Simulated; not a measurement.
Rn12+, 74 electrons, occupied as [Kr] 4d10 4f14 5s2 5p(1/2: 1, 3/2: 4) 5d(3/2: 4, 5/2: 3) (not the ground configuration).

Calculated with a radial shooting solver on a logarithmic mesh with Libxc functionals: Dirac Kohn-Sham, PBE, spin-unpolarised, spherical densities, finite nucleus; Fermi nuclear charge, rms radius 5.6915 fm.

Energy parts (eV):
| part | energy |
|---|---|
| total | -641240.96 |
| kinetic | 759700.29 |
| electron-nucleus | -1618112.87 |
| Hartree | 228504.90 |
| exchange-correlation | -11333.28 |

Orbitals (lengths in bohr, moments of r in powers of bohr; r(max) is where P^2 peaks):
1s1/2: occ. 2; eigenvalue (eV) -98571.52; <r^4> 2.787e-07; r(max) 0.009126; <r> 0.01505
2s1/2: occ. 2; eigenvalue (eV) -18107.88; <r^4> 0.00003908; r(max) 0.05366; <r> 0.06253
2p1/2: occ. 2; eigenvalue (eV) -17440.34; <r^4> 0.00002274; r(max) 0.03889; <r> 0.05102
2p3/2: occ. 4; eigenvalue (eV) -14689.50; <r^4> 0.00003890; r(max) 0.04707; <r> 0.06045
3s1/2: occ. 2; eigenvalue (eV) -4598.875; <r^4> 0.001399; r(max) 0.1511; <r> 0.1625
3p1/2: occ. 2; eigenvalue (eV) -4293.775; <r^4> 0.001200; r(max) 0.1403; <r> 0.1532
3p3/2: occ. 4; eigenvalue (eV) -3671.395; <r^4> 0.001778; r(max) 0.1567; <r> 0.1703
3d3/2: occ. 4; eigenvalue (eV) -3172.628; <r^4> 0.001148; r(max) 0.1212; <r> 0.1475
3d5/2: occ. 6; eigenvalue (eV) -3042.267; <r^4> 0.001288; r(max) 0.1256; <r> 0.1526
4s1/2: occ. 2; eigenvalue (eV) -1254.275; <r^4> 0.02953; r(max) 0.3379; <r> 0.3562
4p1/2: occ. 2; eigenvalue (eV) -1119.282; <r^4> 0.03061; r(max) 0.3346; <r> 0.3559
4p3/2: occ. 4; eigenvalue (eV) -962.4526; <r^4> 0.04411; r(max) 0.3671; <r> 0.3908
4d3/2: occ. 4; eigenvalue (eV) -743.0563; <r^4> 0.04851; r(max) 0.3565; <r> 0.3913
4d5/2: occ. 6; eigenvalue (eV) -713.7559; <r^4> 0.05386; r(max) 0.3662; <r> 0.4021
4f5/2: occ. 6; eigenvalue (eV) -427.2332; <r^4> 0.06626; r(max) 0.3178; <r> 0.4011
4f7/2: occ. 8; eigenvalue (eV) -420.0979; <r^4> 0.06977; r(max) 0.3222; <r> 0.4067
5s1/2: occ. 2; eigenvalue (eV) -399.5006; <r^4> 0.5582; r(max) 0.7142; <r> 0.7530
5p1/2: occ. 1; eigenvalue (eV) -349.1028; <r^4> 0.6787; r(max) 0.7393; <r> 0.7866
5p3/2: occ. 4; eigenvalue (eV) -313.4011; <r^4> 0.9483; r(max) 0.8071; <r> 0.8569
5d3/2: occ. 4; eigenvalue (eV) -237.5395; <r^4> 1.525; r(max) 0.8808; <r> 0.9546
5d5/2: occ. 3; eigenvalue (eV) -231.8873; <r^4> 1.665; r(max) 0.9022; <r> 0.9765

The highest occupied level is 5d5/2 at -231.89 eV. Summed over all electrons, <r^2> = 18.91 bohr^2, which gives a Langevin (diamagnetic) susceptibility term of -15 x 10^-6 cm^3/mol. The electron density at the nucleus is 3.759e+06 e/bohr^3.

Timing: the calculation behind this took 0.12 s of wall time on one thread (processor not recorded).
